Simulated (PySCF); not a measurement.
PySCF input (TPSS/def2-TZVPD):

```python
from pyscf import gto, scf, dft

mol = gto.M(
    atom='''
    Ge    0.14873945   -0.02319735    0.18657275
    O     0.91303674    0.23121470   -1.31521284
    O    -1.50799452   -0.13842532    0.56892185
    ''',
    basis='def2-tzvpd',
    charge=-1,
    spin=1,
    verbose=4,
)

mf = dft.UKS(mol, xc='tpss').density_fit(auxbasis='def2-universal-jkfit')
mf.grids.level = 3
mf.conv_tol = 1e-9
mf.max_cycle = 100
mf.max_memory = 1500
mf.kernel()
if not mf.converged:
    mf = mf.newton()
    mf.kernel(mf.make_rdm1())
for _ in range(2):
    mo, _, stable, _ = mf.stability(return_status=True)
    if stable:
        break
    mf.kernel(mf.make_rdm1(mo, mf.mo_occ))
mf.analyze()
```

End of the output:

```
Extra cycle  E= -2227.54989263815  delta_E= -1.55e-11  |g|= 1.74e-06  |ddm|= 9.03e-06
converged SCF energy = -2227.54989263815  <S^2> = 0.75446544  2S+1 = 2.0044605
uhf_internal: lowest eigs of H = [0.32085765 0.40566443 0.42505085]
<class 'pyscf.df.df_jk.DFUKS'> wavefunction is stable in the internal stability analysis
**** SCF Summaries ****
Total Energy =                       -2227.549892638150595
Nuclear Repulsion Energy =             169.945004449913085
One-electron Energy =                -3451.849950973503837
Two-electron Energy =                 1054.355053885440157
Two-electron Coulomb Energy =         1150.714377852674716
DFT Exchange-Correlation Energy =      -96.359323967234644
HOMO-LUMO gap [eV] =                     1.139338258491781
**** MO energy ****
                             alpha | beta                alpha | beta
MO #1   energy= -397.512901407203  | -397.512489069241  occ= 1 | 1
MO #2   energy= -49.0874193051133  | -49.0869145006233  occ= 1 | 1
MO #3   energy= -43.6268889110456  | -43.6266916008473  occ= 1 | 1
MO #4   energy= -43.6249033798824  | -43.6243473357234  occ= 1 | 1
MO #5   energy= -43.6226433466083  | -43.62165110488    occ= 1 | 1
MO #6   energy= -18.6600605914865  | -18.6524230589031  occ= 1 | 1
MO #7   energy= -18.6600559881149  | -18.6524188511601  occ= 1 | 1
MO #8   energy= -5.82726500042639  | -5.82612788458049  occ= 1 | 1
MO #9   energy= -4.02011237881701  | -4.01902340907214  occ= 1 | 1
MO #10  energy= -4.0148521383962   | -4.01287795229305  occ= 1 | 1
MO #11  energy= -4.00936929120778  | -4.00882047268979  occ= 1 | 1
MO #12  energy= -0.899542194089905 | -0.897298581478907 occ= 1 | 1
MO #13  energy= -0.89359209276567  | -0.891779408981856 occ= 1 | 1
MO #14  energy= -0.893464041462829 | -0.890807446425396 occ= 1 | 1
MO #15  energy= -0.890689157275644 | -0.888936667695807 occ= 1 | 1
MO #16  energy= -0.889277413088288 | -0.887696841901748 occ= 1 | 1
MO #17  energy= -0.63978815338346  | -0.623439904598856 occ= 1 | 1
MO #18  energy= -0.622555536783803 | -0.604959654912061 occ= 1 | 1
MO #19  energy= -0.214278206021163 | -0.194938102985589 occ= 1 | 1
MO #20  energy= -0.113610907811967 | -0.0867784388831612 occ= 1 | 1
MO #21  energy= -0.0813001150476592 | -0.0742229070827494 occ= 1 | 1
MO #22  energy= -0.0796662681977004 | -0.0676964646319258 occ= 1 | 1
MO #23  energy= -0.0388593404272306 | -0.0342569899153415 occ= 1 | 1
MO #24  energy= -0.0343833993864261 | -0.024397777440349 occ= 1 | 1
MO #25  energy= 0.00569076865425566 | 0.0475606777303454 occ= 1 | 0
MO #26  energy= 0.123232990897844  | 0.138530793226485  occ= 0 | 0
MO #27  energy= 0.150926528693275  | 0.159524102519059  occ= 0 | 0
MO #28  energy= 0.176364579228304  | 0.18410670795812   occ= 0 | 0
MO #29  energy= 0.179696195489148  | 0.185590433081189  occ= 0 | 0
MO #30  energy= 0.213461690151281  | 0.217610528920765  occ= 0 | 0
MO #31  energy= 0.21925160508768   | 0.226419576844467  occ= 0 | 0
MO #32  energy= 0.221507486309427  | 0.229232327864619  occ= 0 | 0
MO #33  energy= 0.232016477822625  | 0.237688719388219  occ= 0 | 0
MO #34  energy= 0.239370954012815  | 0.241262139779847  occ= 0 | 0
MO #35  energy= 0.246479498289589  | 0.25202903098449   occ= 0 | 0
MO #36  energy= 0.267671485604887  | 0.273462293807893  occ= 0 | 0
MO #37  energy= 0.275937931992031  | 0.282456838695715  occ= 0 | 0
MO #38  energy= 0.30968817022267   | 0.313210524384988  occ= 0 | 0
MO #39  energy= 0.32876228998485   | 0.332661907211705  occ= 0 | 0
MO #40  energy= 0.347503017817014  | 0.352825907254513  occ= 0 | 0
MO #41  energy= 0.389203081745466  | 0.397024808060093  occ= 0 | 0
MO #42  energy= 0.399279498975373  | 0.414241502685447  occ= 0 | 0
MO #43  energy= 0.481316316164339  | 0.493755185572873  occ= 0 | 0
MO #44  energy= 0.491403676928936  | 0.503177793935049  occ= 0 | 0
MO #45  energy= 0.542998678091365  | 0.548192681859834  occ= 0 | 0
MO #46  energy= 0.546745189744623  | 0.549733995684484  occ= 0 | 0
MO #47  energy= 0.547860944730955  | 0.55462927173211   occ= 0 | 0
MO #48  energy= 0.560473034755594  | 0.571039667141044  occ= 0 | 0
MO #49  energy= 0.568684730174874  | 0.574752040507752  occ= 0 | 0
MO #50  energy= 0.595539524612628  | 0.601650384286381  occ= 0 | 0
MO #51  energy= 0.604700525931528  | 0.613935450621437  occ= 0 | 0
MO #52  energy= 0.616409859881879  | 0.619305210192511  occ= 0 | 0
MO #53  energy= 0.626230673870225  | 0.62783314820993   occ= 0 | 0
MO #54  energy= 0.648258326513784  | 0.65915715845523   occ= 0 | 0
MO #55  energy= 0.662086880391292  | 0.665719871457178  occ= 0 | 0
MO #56  energy= 0.673015168661296  | 0.678717194494952  occ= 0 | 0
MO #57  energy= 0.676073481602352  | 0.680537576738612  occ= 0 | 0
MO #58  energy= 0.710891309102805  | 0.720418625921428  occ= 0 | 0
MO #59  energy= 0.759795343211798  | 0.768271490060883  occ= 0 | 0
MO #60  energy= 0.802283090130637  | 0.812202433377571  occ= 0 | 0
MO #61  energy= 0.857318910123175  | 0.863253098448226  occ= 0 | 0
MO #62  energy= 0.898175791937328  | 0.908178969520746  occ= 0 | 0
MO #63  energy= 0.928747220804355  | 0.932105470017032  occ= 0 | 0
MO #64  energy= 0.937191758208148  | 0.94372204472094   occ= 0 | 0
MO #65  energy= 0.988984996683727  | 0.997932559710997  occ= 0 | 0
MO #66  energy= 0.991574361626795  | 0.99961504906247   occ= 0 | 0
MO #67  energy= 1.0919740904386    | 1.09953329775905   occ= 0 | 0
MO #68  energy= 1.1777080888132    | 1.18892236526463   occ= 0 | 0
MO #69  energy= 1.18252504772167   | 1.19259849866726   occ= 0 | 0
MO #70  energy= 1.18888168874156   | 1.19348708236513   occ= 0 | 0
MO #71  energy= 1.20912927494028   | 1.21052996381699   occ= 0 | 0
MO #72  energy= 1.22850596971587   | 1.23343020831157   occ= 0 | 0
MO #73  energy= 1.27575557072361   | 1.29314371280559   occ= 0 | 0
MO #74  energy= 1.28869596433951   | 1.2975497413629    occ= 0 | 0
MO #75  energy= 1.31172229200199   | 1.31735140967897   occ= 0 | 0
MO #76  energy= 1.31277909717931   | 1.32861214225122   occ= 0 | 0
MO #77  energy= 1.4118096211986    | 1.41677672000122   occ= 0 | 0
MO #78  energy= 1.43787097785762   | 1.44596019719764   occ= 0 | 0
MO #79  energy= 1.44816799955364   | 1.45623478679839   occ= 0 | 0
MO #80  energy= 1.55526395736527   | 1.56971372265146   occ= 0 | 0
MO #81  energy= 1.72216789394476   | 1.73127085169037   occ= 0 | 0
MO #82  energy= 1.92830536461847   | 1.93281617939774   occ= 0 | 0
MO #83  energy= 1.93907505190199   | 1.94979523052886   occ= 0 | 0
MO #84  energy= 1.97719685264321   | 1.98517379784221   occ= 0 | 0
MO #85  energy= 1.99803760274035   | 2.00374945666189   occ= 0 | 0
MO #86  energy= 2.07033543584976   | 2.08634218448946   occ= 0 | 0
MO #87  energy= 2.18512145985507   | 2.19734686190436   occ= 0 | 0
MO #88  energy= 2.21494278784405   | 2.22126226551815   occ= 0 | 0
MO #89  energy= 2.31756956619192   | 2.33030649469785   occ= 0 | 0
MO #90  energy= 2.33289608074994   | 2.34918323356849   occ= 0 | 0
MO #91  energy= 2.38447112888602   | 2.39512665209022   occ= 0 | 0
MO #92  energy= 2.87022149886191   | 2.87443599247307   occ= 0 | 0
MO #93  energy= 2.87242692692384   | 2.87779443804625   occ= 0 | 0
MO #94  energy= 2.87693525334668   | 2.88210150967829   occ= 0 | 0
MO #95  energy= 2.89169627949292   | 2.90336195140559   occ= 0 | 0
MO #96  energy= 2.90128231694727   | 2.90527843667611   occ= 0 | 0
MO #97  energy= 2.95512269424266   | 2.96249720167409   occ= 0 | 0
MO #98  energy= 3.05701690848889   | 3.06296599800239   occ= 0 | 0
MO #99  energy= 3.06980613065842   | 3.08888968374539   occ= 0 | 0
MO #100 energy= 3.12663551576629   | 3.13797447299444   occ= 0 | 0
MO #101 energy= 3.20257254161994   | 3.21859429302865   occ= 0 | 0
MO #102 energy= 3.26891812672182   | 3.2805563128132    occ= 0 | 0
MO #103 energy= 3.71145150168349   | 3.72720356172953   occ= 0 | 0
MO #104 energy= 3.73600958843024   | 3.75316886743569   occ= 0 | 0
[...]
```
